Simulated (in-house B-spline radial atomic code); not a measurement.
Ionisation energies with and without relativity, with size and susceptibility from the Dirac run. Dirac energy differences include first-order Breit, QED and recoil terms. NIST's values go from ground level to ground level; the uncertainty of those that are theory runs from under 0.1 % in few-electron ions to several per cent in heavy many-electron ones. Computed with a B-spline radial code for spherical atoms: non-relativistic Hartree-Fock and Dirac-Hartree-Fock, averages of the configuration (point nuclei without relativity, finite nuclei with it).

```
 ion           configuration     configuration after  ionisation non-relativistic (eV)  ionisation Dirac Breit and QED (eV)  tabulated value (eV)    tabulated kind  radius at density 0.001 (bohr)  diamagnetic susceptibility (10⁻⁶ cm³/mol)
Bi3+      [Xe] 4f14 5d10 6s2      [Xe] 4f14 5d10 6s1                             37.78                                42.56                 45.37          measured                           3.501                                    -32.711
Po3+  [Xe] 4f14 5d10 6s2 6p1      [Xe] 4f14 5d10 6s2                             33.46                                34.32                    36  tabulated theory                           3.715                                    -35.267
At3+  [Xe] 4f14 5d10 6s2 6p2  [Xe] 4f14 5d10 6s2 6p1                             35.74                                36.67                 39.65    semi-empirical                           3.791                                    -37.221
Rn3+  [Xe] 4f14 5d10 6s2 6p3  [Xe] 4f14 5d10 6s2 6p2                                 ?                                    ?                     ?  tabulated theory                               ?                                          ?
Fr3+  [Xe] 4f14 5d10 6s2 6p4  [Xe] 4f14 5d10 6s2 6p3                             40.35                                41.45                  39.1  tabulated theory                           3.783                                    -39.873
Ra3+  [Xe] 4f14 5d10 6s2 6p5  [Xe] 4f14 5d10 6s2 6p4                             42.68                                43.88                    41  tabulated theory                           3.748                                     -40.75
Ac3+  [Xe] 4f14 5d10 6s2 6p6  [Xe] 4f14 5d10 6s2 6p5                                 ?                                    ?                     ?    semi-empirical                               ?                                          ?
Th3+                [Rn] 5f1  [Xe] 4f14 5d10 6s2 6p6                             32.96                                26.56                28.648          measured                           3.681                                    -41.582
Pa3+                [Rn] 5f2                [Rn] 5f1                             34.83                                28.19                  30.9    semi-empirical                           3.645                                    -41.486
 U3+                [Rn] 5f3                [Rn] 5f2                             36.63                                29.71                  36.7          measured                           3.604                                    -41.245
Np3+                [Rn] 5f4                [Rn] 5f3                             38.38                                31.13                  33.8    semi-empirical                           3.561                                    -40.918
Pu3+                [Rn] 5f5                [Rn] 5f4                                 ?                                    ?                     ?    semi-empirical                               ?                                          ?
Am3+                [Rn] 5f6                [Rn] 5f5                             41.73                                33.80                  36.8    semi-empirical                           3.479                                    -40.125
```

Question: Fill in the row of Rn3+.

Answer: ionisation non-relativistic (eV): 38.03; ionisation Dirac Breit and QED (eV): 39.04; tabulated value (eV): 36.9; radius at density 0.001 (bohr): 3.802; diamagnetic susceptibility (10⁻⁶ cm³/mol): -38.722.

Question: Fill in the row of Ac3+.

Answer: ionisation non-relativistic (eV): 45.05; ionisation Dirac Breit and QED (eV): 46.35; tabulated value (eV): 44.8; radius at density 0.001 (bohr): 3.705; diamagnetic susceptibility (10⁻⁶ cm³/mol): -41.409.

Question: Fill in the row of Pu3+.

Answer: ionisation non-relativistic (eV): 40.07; ionisation Dirac Breit and QED (eV): 32.50; tabulated value (eV): 35; radius at density 0.001 (bohr): 3.52; diamagnetic susceptibility (10⁻⁶ cm³/mol): -40.538.

Cost: 52 timed runs behind this needed 0.09 to 2.7 s of wall time each (median 0.74 s), on one thread (processor not recorded).
